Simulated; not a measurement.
# Molecular dynamics of BFH₅NSi

The input (input.yaml):

```yaml
crystal:
  periodic: [false, false, false]
  atoms:
    - { symbol: F, position_ang: [0.834139, -0.601939, -1.842491] }
    - { symbol: B, position_ang: [0.937298, 0.469978, -1.04337] }
    - { symbol: "N", position_ang: [0.069739, 0.56098, 0.091867] }
    - { symbol: Si, position_ang: [-1.17746, -0.875088, 0.835766] }
    - { symbol: H, position_ang: [1.738947, 1.331944, -1.30741] }
    - { symbol: H, position_ang: [0.157004, 1.389837, 0.687365] }
    - { symbol: H, position_ang: [-1.232022, 0.423821, -0.174226] }
    - { symbol: H, position_ang: [-0.38158, -2.09318, 0.437241] }
    - { symbol: H, position_ang: [-0.857565, -0.652755, 2.29816] }
basis:
  gaussian: { orbitals: "6-31G*" }
hamiltonian:
  xc: pbe
  dispersion: d4
md:
  timestep: 0.5
  n_steps: 200
  ensemble: nve
  temperature: 300.0
  initial_velocities: maxwell_boltzmann
  seed: 8347
```

Command:

```bash
$ dft run input.yaml --threads 1 --pin off --max-ram 2048MiB --backend cpu --events-out ev --progress --plain --runs-dir out
```

It starts at the highest image of a converged band. Of that band: The profile has 2 maxima (images 2, 6) with wells between them (image 4): this band takes more than one step, which may be the mechanism or a detour left from its start path. Neighbouring images differ by up to 2.6 eV, so the band resolves the path poorly. A vibrational analysis at the climbing image gives one clearly imaginary mode, 1271i cm⁻¹: a first-order saddle point.

Output, in part (step lines, the closing report, with atoms numbered from 0):

```
md step     0: t =     0.00 fs  T =   300.0 K  F+E_penalty+E_count = -12831.78845222 eV  E_kin = 0.271446 eV  conserved = -12831.51700623 eV  (27 SCF iters)
[... lines left out ...]
Total energy: -12833.75118589 eV, -471.6316570523 hartree
Atom 0 at     0.838644    -0.654245    -1.761888 Å, force    -0.575758    -0.680745    -0.284295 eV/Å
Atom 1 at     0.752216     0.421665    -0.991989 Å, force     2.151045     2.423408    -0.786763 eV/Å
Atom 2 at     0.089013     0.499137     0.219315 Å, force    -1.507648    -0.227825     1.101401 eV/Å
Atom 3 at    -1.062896    -0.738893     0.682264 Å, force    -0.408179    -2.049663     0.734563 eV/Å
Atom 4 at     1.401168     1.425869    -1.341870 Å, force    -0.231693    -0.616727     0.027628 eV/Å
Atom 5 at     0.223632     1.205120     0.961157 Å, force     0.111880     0.052068    -0.973240 eV/Å
Atom 6 at    -2.729904    -0.684979     0.307481 Å, force     2.285210     0.135860     0.482745 eV/Å
Atom 7 at    -0.376933    -2.084556     0.312911 Å, force    -0.862272     0.620959    -0.441659 eV/Å
Atom 8 at    -0.653036    -0.893145     2.137161 Å, force    -0.962587     0.342664     0.139621 eV/Å
Dipole moment:    -0.179384     0.229074     0.292397 e Å
```

The steps, from the saved trajectory:

```tsv
time (fs)	T (K)	potential energy less start (eV)	conserved less start (meV/atom)
0.0	300	0.000	0.00
3.0	165	0.124	0.21
6.0	146	0.141	0.19
9.0	227	0.067	0.11
12.0	349	-0.041	0.34
15.0	1033	-0.662	0.18
18.0	2051	-1.584	0.04
21.0	2755	-2.222	-0.06
24.0	2614	-2.095	-0.14
27.0	1795	-1.351	0.15
30.0	1210	-0.822	0.13
33.0	1074	-0.700	0.09
36.0	1432	-1.024	0.04
39.0	1665	-1.235	0.02
42.0	2066	-1.602	-0.43
45.0	1586	-1.162	0.11
48.0	1164	-0.781	0.09
51.0	1618	-1.192	0.11
54.0	2574	-2.060	-0.26
57.0	2057	-1.591	-0.06
60.0	2000	-1.541	-0.32
63.0	1839	-1.393	-0.04
66.0	1053	-0.680	0.09
69.0	665	-0.327	0.32
72.0	1076	-0.703	-0.10
75.0	1107	-0.728	0.23
78.0	1965	-1.507	-0.03
81.0	2750	-2.218	-0.17
84.0	2631	-2.109	-0.01
87.0	2150	-1.674	0.00
90.0	1341	-0.944	-0.23
93.0	502	-0.179	0.39
96.0	1267	-0.875	-0.07
99.0	2183	-1.705	-0.17
```

The run went to its last step. The conserved energy stayed within 0.54 meV per atom of its start (net change -0.25 meV per atom), so the integration is sound. The system heated up, since it started high on the potential surface and ran downhill. A run of 0.1 ps of so small a system gives no equilibrium averages. The orbitals stay closed-shell, which can raise the energy where a bond breaks towards radicals; this wasn't checked here.

The step under study would form N3–H7 and break Si4–H7. These pairs go: N3–H7 1.34 → 3.06 Å, Si4–H7 1.65 → 1.71 Å. In the last frame they stand as before the step (other bonds may differ from the relaxed reactants and products). These pairs come and go: their bonding changes 6 times, last at 70 of 100 fs, so the outcome isn't settled. It ends as one piece, BFH5NSi. Pairs count as bonded within 1.25 times the sum of covalent radii (0.12 Å more for H–H).

Last frame:

```xyz
9
Properties=species:S:1:pos:R:3
F 0.839 -0.654 -1.762
B 0.752 0.422 -0.992
N 0.089 0.499 0.219
Si -1.063 -0.739 0.682
H 1.401 1.426 -1.342
H 0.224 1.205 0.961
H -2.730 -0.685 0.307
H -0.377 -2.085 0.313
H -0.653 -0.893 2.137
```

Run time: 5.1 min on 1 CPU thread of a shared host.
